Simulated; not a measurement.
Reading a saddle point

A first-order saddle point of C$_{5}$H$_{12}$OZn, closed shell, PBE0-D4/def2-TZVP, with one imaginary mode of 395i cm⁻¹:

```
19
angstrom
Zn -0.9268 0.2935 -1.0330
C -0.3014 -1.3354 0.2318
C -2.2859 0.3414 -2.4255
O 0.3495 1.5060 -0.2093
C 0.7757 0.5584 0.5639
C 0.4214 0.6815 2.0219
C 2.1510 0.0250 0.2612
H -1.3128 -1.4921 0.6283
H -0.1568 -1.9895 -0.6384
H 0.3885 -1.6853 0.9934
H -1.8546 0.6973 -3.3638
H -3.0916 1.0241 -2.1459
H -2.7138 -0.6489 -2.5928
H 0.7016 -0.1929 2.6082
H -0.6411 0.8875 2.1481
H 0.9742 1.5486 2.4015
H 2.4226 -0.8366 0.8702
H 2.2485 -0.2228 -0.7955
H 2.8519 0.8401 0.4757
```

Computed with an electronic-structure code (basis: def2-TZVPP and def2-QZVPP); correlated methods freeze the cores. The 3s and 3p shells of Cu and Zn are frozen; filled d shells are correlated. Extrapolation: Hartree–Fock as exp(−7.88 √X), correlation as X^−2.97.

(1) Which contacts change along the imaginary mode, and what lies on either side? (Judge from chemistry; the calculation decides.)

(2) Which side is lower, and how far does the saddle lie above each? (Judge from chemistry; the value comes from the calculation.)

T1 diagnostic: at most 0.015.

## Answers

(1) Computed: The step is C₂H₆Zn ([CH3][Zn][CH3]) + C₃H₆O (CC(C)=O) → C₅H₁₂OZn ([CH3][Zn][O][C]([CH3])([CH3])[CH3]), with the molecules in contact on both sides. Shortening one way: Zn1–O4, C2–C5; lengthening the same way: Zn1–C2.
```
  pair  one side (Å)  saddle (Å)  other side (Å)
Zn1–O4          2.42        1.94            1.78
 C2–C5          3.97        2.20            1.53
Zn1–C2          1.96        2.16            3.05
```

(2) The calculation gives: The side with Zn1–O4, C2–C5 short is lower by 80.0 kJ/mol; the saddle lies 185.9 kJ/mol above it and 105.9 kJ/mol above the other (CCSD(T) at an estimated basis limit (MP2 extrapolated from triple and quadruple zeta, plus CCSD(T) − MP2 in triple zeta); electronic energies).

Labels in which every atom is bracketed show which atoms are joined, not bond orders.

For scale, one of the runs: CCSD(T)/def2-TZVPP, 418 basis functions, launched by `dft run in.yaml --threads 5 --pin off --events-out ev --progress --plain --max-ram 66560MiB --backend cuda --devices 0, --max-vram 37GiB`. Hardware: 5 CPU threads of an AMD EPYC 7R13 and a share of one NVIDIA H100, shared host. Wall time 41 s; peak host memory 0.97 GiB.
